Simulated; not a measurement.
`[NH2][In]([Cl])[O][SiH3]` + `CNC` → `C[N](C)[In]([NH2])[Cl]` + `O[SiH3]`  (ligand exchange at the In–O bond)

Gas-phase electronic energies from the program, PBE0-D4/def2-TZVP geometries. CCSD(T)/CBS is the MP2 limit (def2-TZVPP, def2-QZVPP) plus CCSD(T) − MP2 in def2-TZVPP, frozen cores. DFT in def2-TZVPP. B3LYP here is the variant with VWN-RPA as its local correlation; programs differ in this. Elements past krypton have def2 core potentials. For In outer-core shells are correlated without core-valence functions, which leaves a few kJ/mol of doubt a bond. One conformer a species, not always the lowest.

| level | ΔE (kJ/mol) | difference from CCSD(T)/CBS |
| --- | --- | --- |
| PBE0-D4 | 37.2 | 1.4 |
| B3LYP-D4 | 39.6 | 3.8 |
| B2PLYP | 41.5 | 5.7 |
| PBE | 37.5 | 1.7 |
| PBE0 | 40.0 | 4.2 |
| MP2/def2-TZVPP | 32.1 | -3.7 |
| CCSD/def2-TZVPP | 39.5 | 3.7 |
| HF/def2-QZVPP | 60.7 | 24.9 |
| MP2/def2-QZVPP | 31.9 | -3.9 |
| SCS-MP2/def2-QZVPP | 37.9 | 2.1 |
| CCSD(T)/CBS | 35.8 | 0 |

Largest T1 diagnostic among the species: 0.014.

The D4 term adds −4.9 kJ/mol with B3LYP and −2.8 kJ/mol with PBE0; it sums over pairs of atoms, weighted by their polarisabilities, and B3LYP, whose exchange is more repulsive, gets the larger term. In def2-TZVPP, CCSD(T) changes the Hartree–Fock value by −23.1 kJ/mol (the triples alone add −2.8 kJ/mol) and MP2 changes it by −27.7 kJ/mol.

CCSD(T)/CBS has its own doubt, a few kJ/mol and more with outer-core shells, so smaller differences from it don't rank the levels.

Wall-clock times of runs on species here (6 to 14 atoms): PBE0-D4/def2-TZVPP single point (4 runs), 1 to 4.4 s each on 2 to 4 threads, plus one NVIDIA H100 GPU for one of the runs; PBE0-D4/def2-TZVP vibrational analysis (3 runs), 22 s to 3.5 min each on 2 to 4 threads. They ran on AMD EPYC 7R13 or Arm Neoverse V1 (where recorded). Some hosts and some GPUs were shared with other jobs. The program was a development build.
